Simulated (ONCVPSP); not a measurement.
## Scattering properties, ONCV potential for Ra (Z = 88)

ONCVPSP 4.0.1 input, shortened (lines: element, Z, core and valence counts, functional; n l f; lmax; l rc ep ncon nbas qcut; lloc lpopt rc5 dvloc0; l nproj debl; icmod fcfact rcfact), PBE, scalar-relativistic:

```
  Ra 88.00   13    3        4      upf
    1    0    2.00
    2    0    2.00
    2    1    6.00
    3    0    2.00
    3    1    6.00
    3    2   10.00
    4    0    2.00
    4    1    6.00
    4    2   10.00
    4    3   14.00
    5    0    2.00
    5    1    6.00
    5    2   10.00
    6    0    2.00
    6    1    6.00
    7    0    1.50
    2
    0    3.05    0.00    4    8    3.50
    1    2.10    0.00    3    6    3.80
    2    2.10    0.16    3    6    4.60
    2    5    2.10    0.00
    0    2    1.90
    1    1    0.90
    2    0    2.40
    3    4.50    1.25
```

In the d channel the program set the typed energies aside and used 0.050 Ha.

The phase is arctan(r·R′/R) of the radial function R(r), unwrapped; energies in Ha, scanned from -3 to 5 Ha. A pole is an energy at which the radial function vanishes at the test radius. The pseudo phase is shifted by a multiple of π to meet the all-electron one at the reference energy, and phase errors are pseudo minus all-electron; the curves can meet again beyond the range given. Levels narrower than the energy grid can be missing from the lists of poles.

| channel | radius (bohr) | reference energy (Ha) | poles, all-electron | poles, pseudo | unbroken range about the reference energy with phases within 0.05 rad | phase error 1 Ha above the reference energy (rad) |
| --- | --- | --- | --- | --- | --- | --- |
| s | 3.10 | -0.20 | -1.32, 1.42 | -1.32, 1.32, 3.25 | below 1.7 | -0.007 |
| p | 2.14 | -0.71 | 0.75 | 0.59, 4.69 | below 1.1 | -0.014 |
| d | 2.14 | 0.05 | -2.58, 2.68 | 2.21 | -1.8 to 2.2 | -0.025 |

Phases in the s channel:

```tsv
E (Ha)	all-electron	pseudo
-2.98	1.394	1.394
-2.54	1.368	1.367
-2.10	1.322	1.321
-1.66	1.162	1.162
-1.22	-1.700	-1.700
-0.78	-1.915	-1.916
-0.34	-2.337	-2.337
0.10	-3.917	-3.919
0.54	-4.478	-4.482
0.98	-4.631	-4.639
1.42	-4.712	-4.733
1.86	-4.780	-4.852
2.30	-4.869	-6.006
2.74	-5.094	-7.719
3.18	-6.726	-7.841
3.62	-7.579	-7.917
4.06	-7.722	-8.034
4.50	-7.783	-8.710
4.94	-7.820	-10.677
```

The ONCVPSP run behind this took 3.1 s of wall time on one thread (processor not recorded).
